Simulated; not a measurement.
A set of 12 reactions (atomization), with CCSD(T)/CBS values in kJ/mol:

```tsv
reaction	ΔE
`CB(O)C(=N)S` → B• + 2 C• + 6 H• + N• + O• + S•	4738.7
`F[SiH](F)O[SiH2]Cl` → Cl• + 2 F• + 3 H• + O• + 2 Si•	3555.3
`CO[CH](Cl)[InH2]` → 2 C• + Cl• + 6 H• + In• + O•	3492.6
`CC1=CC[Te]1` → 4 C• + 6 H• + Te•	4365.2
`CC(C)(C)[CH2][Sn]([F])([F])[F]` → 5 C• + 3 F• + 11 H• + Sn•	7846.8
`C/C=C/C(F)(F)F` → 4 C• + 3 F• + 5 H•	5022.1
`FC1=NC[Se]1` → 2 C• + F• + 2 H• + N• + Se•	2705.8
`[CH3][Al]([GaH2])[BH]Cl` → Al• + B• + C• + Cl• + Ga• + 6 H•	3303.8
`C[O][Cu-][OH2+]` → C• + Cu• + 5 H• + 2 O•	3026.2
`CC(N)=[Se]` → 2 C• + 5 H• + N• + Se•	3331.7
`CC[CH2][GeH3]` → 3 C• + Ge• + 10 H•	4968.7
`C[BH][SnH2][AlH2]` → Al• + B• + C• + 8 H• + Sn•	3556.7
```

Gas-phase electronic energies from the program, PBE0-D4/def2-TZVP geometries. CBS: MP2 limit from def2 TZ/QZ plus the TZ coupled-cluster correction, frozen cores. This one scheme is used for every species, atoms too. For atomizations the MP2-based limit and the directly extrapolated one differ by several kJ/mol either way, and by 10 to 25 for some Ge, Se and Sn compounds, so smaller differences from it don't rank the levels. DFT in def2-TZVPP. No spin–orbit coupling; open shells (•) take unrestricted orbitals. Spin–orbit coupling would lower the free atoms: a little for Al, B, C, Cl, F, O, S, Si; clearly for Ga, Ge, Se; strongly for In, Sn, Te. Elements past krypton have def2 core potentials. For Ga, Ge, In, Se, Sn, Te outer-core shells are correlated without core-valence functions, so the limit isn't a true one: a few kJ/mol of doubt a bond, and 10 to 20 or more in all where bonds break to atoms. Scalar relativity is left out up to krypton. One conformer a species, not always the lowest. Close contacts that the SMILES don't draw, and that count in the energies: In···Cl 2.96 Å in `CO[CH](Cl)[InH2]`.

Question: Give the mean, mean absolute and largest difference (level minus CCSD(T)/CBS, kJ/mol) for: LDA (SPW92), revPBE-D4, BLYP-D4, B2PLYP, revPBE, BHLYP, CAM-B3LYP, HF/def2-SVP, MP2/def2-SVP, HF/def2-TZVPP, CCSD/def2-TZVPP, SCS-MP2/def2-QZVPP, HF/CBS(def2), MP2/CBS(def2). (Estimate.)

Answer: the program gave:
```json
{"level": "LDA (SPW92)", "mean": "624.0", "mean absolute": "624.0", "largest": "1086.3"}
{"level": "revPBE-D4", "mean": "-24.8", "mean absolute": "53.2", "largest": "-126.2"}
{"level": "BLYP-D4", "mean": "-18.1", "mean absolute": "40.8", "largest": "-69.2"}
{"level": "B2PLYP", "mean": "-56.1", "mean absolute": "56.1", "largest": "-130.1"}
{"level": "revPBE", "mean": "-97.9", "mean absolute": "100.7", "largest": "-228.1"}
{"level": "BHLYP", "mean": "-174.3", "mean absolute": "174.3", "largest": "-347.1"}
{"level": "CAM-B3LYP", "mean": "-16.6", "mean absolute": "22.3", "largest": "-54.7"}
{"level": "HF/def2-SVP", "mean": "-1140.6", "mean absolute": "1140.6", "largest": "-2057.4"}
{"level": "MP2/def2-SVP", "mean": "-174.6", "mean absolute": "174.6", "largest": "-278.8"}
{"level": "HF/def2-TZVPP", "mean": "-1163.2", "mean absolute": "1163.2", "largest": "-2088.0"}
{"level": "CCSD/def2-TZVPP", "mean": "-176.9", "mean absolute": "176.9", "largest": "-319.7"}
{"level": "SCS-MP2/def2-QZVPP", "mean": "4.4", "mean absolute": "16.9", "largest": "33.7"}
{"level": "HF/CBS(def2)", "mean": "-1155.8", "mean absolute": "1155.8", "largest": "-2066.7"}
{"level": "MP2/CBS(def2)", "mean": "72.5", "mean absolute": "76.7", "largest": "141.1"}
```

The largest T1 diagnostic in the set is 0.025, for `C[O][Cu-][OH2+]` (customary mark 0.02).

CCSD(T)/CBS is a level of theory with its own doubt, and the functionals carry their triple-zeta basis error, so these figures describe this set and don't rank the functionals.

Wall times of runs on species here (7 to 20 atoms): revPBE-D4/def2-TZVPP single point (12 runs), 1.6 to 4.6 s each on 4 threads, plus one NVIDIA H100 GPU for one of the runs; PBE-D4/def2-TZVPP single point (12 runs), 2 to 3.4 s each on 4 threads, plus one NVIDIA H100 GPU for one of the runs; PBE0-D4/def2-TZVPP single point (12 runs), 2.3 to 9.5 s each on 4 threads, plus one NVIDIA H100 GPU for one of the runs; MP2/def2-QZVPP single point (11 runs), 7 to 35 s each on 4 threads, plus one NVIDIA H100 GPU for one of the runs; PBE0-D4/def2-TZVP relaxation (12 runs), 17 s to 4.6 min each on 4 threads, plus one NVIDIA H100 GPU for one of the runs; CCSD(T)/def2-TZVPP single point (11 runs), 40 s to 9.1 min each on 4 threads, plus one NVIDIA H100 GPU for one of the runs. They ran on various AMD EPYC, Arm Neoverse and Intel Xeon processors. The hosts and some GPUs were shared with other jobs. The program was a development build.
